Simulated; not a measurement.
Reactions of FGaH$_{7}$NSi$_{2}$ (`F[SiH2][N]([SiH3])[GaH2]`).

Computed with an electronic-structure code on PBE0-D4/def2-TZVP structures; ΔE is electronic, products minus reactants. CCSD(T)/CBS is the MP2 limit (def2-TZVPP, def2-QZVPP) plus CCSD(T) − MP2 in def2-TZVPP, frozen cores. This one scheme is used for every species. DFT in def2-TZVPP. Elements past krypton have def2 core potentials. For Ga, Sn outer-core shells are correlated without core-valence functions, which leaves a few kJ/mol of doubt a bond. Scalar relativity is left out up to krypton. Each species was taken in one conformer, which may not be the lowest. Close contacts that the SMILES don't draw, and that count in the energies: Ga···O 2.20 Å in `O[Si](O)(O)[O][GaH2]`; Ga···O 2.24 Å in `O[SiH2][CH2][GaH2]`.

```json
{"reaction": "`F[SiH2][N]([SiH3])[GaH2]` + `CBN` → `C[B](N)[GaH2]` + `F[SiH2]N[SiH3]`", "PBE-D4 (kcal/mol)": "18.1"}
{"reaction": "`F[SiH2][N]([SiH3])[GaH2]` + `N[SiH3]` → `N[SiH2][GaH2]` + `F[SiH2]N[SiH3]`", "PBE-D4 (kcal/mol)": "9.6"}
{"reaction": "`F[SiH2][N]([SiH3])[GaH2]` + `C[SiH2][SnH3]` → `[SiH3][N]([SiH3])[GaH2]` + `C[SiH](F)[SnH3]`", "PBE-D4 (kcal/mol)": "5.7"}
{"reaction": "`F[SiH2][N]([SiH3])[GaH2]` + NH₃ → `[NH2][GaH2]` + `F[SiH2]N[SiH3]`", "PBE-D4 (kcal/mol)": "2.0"}
{"reaction": "`F[SiH2][N]([SiH3])[GaH2]` + `[SiH3][O][ZnH]` → `F[SiH2][O][ZnH]` + `[SiH3][N]([SiH3])[GaH2]`", "PBE-D4 (kcal/mol)": "-2.3"}
{"reaction": "`F[SiH2][N]([SiH3])[GaH2]` + `C[SiH3]` → `C[SiH2]F` + `[SiH3][N]([SiH3])[GaH2]`", "PBE-D4 (kcal/mol)": "4.0"}
{"reaction": "`F[SiH2][N]([SiH3])[GaH2]` + `O[Si](O)(O)O` → `O[Si](O)(O)[O][GaH2]` + `F[SiH2]N[SiH3]`", "PBE-D4 (kcal/mol)": "-7.2"}
{"reaction": "`F[SiH2][N]([SiH3])[GaH2]` + `CC[SiH2]O` → `O[SiH2][CH2][GaH2]` + `CN([SiH3])[SiH2]F`", "PBE-D4 (kcal/mol)": "14.7"}
{"reaction": "`F[SiH2][N]([SiH3])[GaH2]` + `BC([SiH3])[SiH2]F` → `B[CH]([GaH2])[SiH2]F` + `F[SiH2]N([SiH3])[SiH3]`", "PBE-D4 (kcal/mol)": "-0.3"}
{"reaction": "`F[SiH2][N]([SiH3])[GaH2]` + `CCN` → `CC[NH][GaH2]` + `F[SiH2]N[SiH3]`", "PBE-D4 (kcal/mol)": "0.5"}
```

(1) Give the CCSD(T)/CBS values in the same order. (An estimate is asked.)

Largest T1 diagnostic: 0.016, for `[SiH3][O][ZnH]`.

Results:

(1) The program gave: 21.2, 14.2, 6.6, 2.8, -2.2, 4.0, -7.1, 16.2, -1.3, 1.4 kcal/mol.

Wall-clock times of runs on species here (4 to 13 atoms): PBE-D4/def2-TZVPP single point (25 runs), 0.4 to 9.6 s each on 2 to 4 threads, plus one NVIDIA H100 GPU for 2 of the runs; MP2/def2-QZVPP single point (17 runs), 4.2 to 59 s each on 2 to 4 threads, plus one NVIDIA H100 GPU for 3 of the runs; CCSD(T)/def2-TZVPP single point (23 runs), 1.6 s to 13 min each on 2 to 4 threads, plus one NVIDIA H100 GPU for 6 of the runs; PBE0-D4/def2-TZVP vibrational analysis (21 runs), 7.5 s to 5.7 min each on 2 to 4 threads, plus one NVIDIA H100 GPU for 3 of the runs. They ran on various AMD EPYC, Arm Neoverse and Intel Xeon processors (where recorded). Some hosts and some GPUs were shared with other jobs. The program was a development build.
